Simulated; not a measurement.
Results of a calculation; reference values are marked as such.
All-electron atom: As+ in [Ar] 3d9 4s2 4p2 5s1 (not the ground configuration). Level of theory: Dirac Kohn-Sham, PBE, spin-unpolarised, spherical densities, finite nucleus; open shells are shared between the two j in proportion to 2j + 1; Fermi nuclear charge, rms radius 4.0968 fm (a radial shooting solver on a logarithmic mesh with Libxc functionals).

Spin-orbit splittings of the eigenvalues, e(l+1/2) - e(l-1/2), with zeta = 2 splitting/(2l+1) and mean radii in bohr:

shell  occ.  splitting (eV)  zeta (eV)  <r> j=l-1/2  <r> j=l+1/2
2p        6           36.55      24.37       0.1747       0.1784
3p        6           5.144      3.429       0.6029       0.6130
3d        9          0.7757     0.3103       0.6474       0.6514
4p        2          0.4557     0.3038        2.040        2.071
4d        0         0.02349   0.009398        3.687        3.702
5p        0         0.06539    0.04360        5.627        5.683

Run time: the calculation behind this took 0.09 s of wall time on one thread (processor not recorded).
